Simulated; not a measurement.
Total energies of Ti(OtBu)Cl3 (C₄H₉Cl₃OTi) from the program at PBE0-D4/def2-TZVP, gas phase (1 Eh = 27.2114 eV = 2625.5 kJ/mol). The reference geometry is relaxed at PBE-D4/def2-SVP.

| state | geometry | energy (Eh) |
| --- | --- | --- |
| charge 0 singlet | reference | -2462.63317 |
| charge 1 doublet | reference | -2462.24799 |
| charge -1 doublet | reference | -2462.69501 |
| charge -1 doublet | relaxed at PBE-D4/def2-SVP | -2462.71151 |
| free Ti atom (triplet) | – | -849.14317 |
| free O atom (triplet) | – | -75.01860 |
| free C atom (triplet) | – | -37.80537 |
| free H atom (doublet) | – | -0.50104 |
| free Cl atom (doublet) | – | -459.99739 |

Question: Work out the vertical ionisation energy to the doublet.

Answer: E(charge 1 doublet) − E(charge 0 singlet) = -2462.24799 − (-2462.63317) = 0.38518 Eh = 10.48 eV. For comparison, −ε of the highest occupied level is 8.90 eV at this level, 1.58 eV less.

Question: Work out the vertical electron affinity, to the doublet.

Answer: E(charge 0 singlet) − E(charge -1 doublet) = -2462.63317 − (-2462.69501) = 0.06184 Eh = 1.68 eV. The basis lacks diffuse functions, which makes affinities too small.

Question: Give the fundamental gap IE − EA, the Mulliken electronegativity (IE + EA)/2 and the hardness (IE − EA)/2.

Answer: From the values in Eh: IE − EA = 0.38518 − 0.06184 = 0.32334 Eh = 8.80 eV; (IE + EA)/2 = 6.08 eV; (IE − EA)/2 = 4.40 eV. The HOMO–LUMO gap of the same run is 5.92 eV, 2.88 eV smaller than the fundamental gap.

Question: How much does the charge -1 doublet relax, and what is the adiabatic electron affinity?

Answer: Relaxation: -2462.69501 − (-2462.71151) = 0.01650 Eh = 0.45 eV. Adiabatic electron affinity: 0.07834 Eh = 2.13 eV, without zero-point energy. 

Question: What is the binding energy per atom against free atoms?

Answer: Atoms: 1 × (-849.14317) + 1 × (-75.01860) + 4 × (-37.80537) + 9 × (-0.50104) + 3 × (-459.99739) = -2459.88478 Eh. Binding: -2459.88478 − (-2462.63317) = 2.74839 Eh = 74.79 eV, or 4.15 eV for each of 18 atoms (no zero-point energy, no counterpoise term).

Run times: 4 timed runs behind this (PBE0-D4/def2-TZVP single point; inputs of 18 atoms) took 9.5 to 12 s of wall time each, on one NVIDIA H100 GPU, with 2 threads of AMD EPYC 7R13. Launch command: `dft run in.yaml --threads 2 --pin off --events-out ev --progress --plain --max-ram 32768MiB --backend cuda --devices 0, --max-vram 18GiB`. The hosts and some GPUs were shared, and the program was a development build.
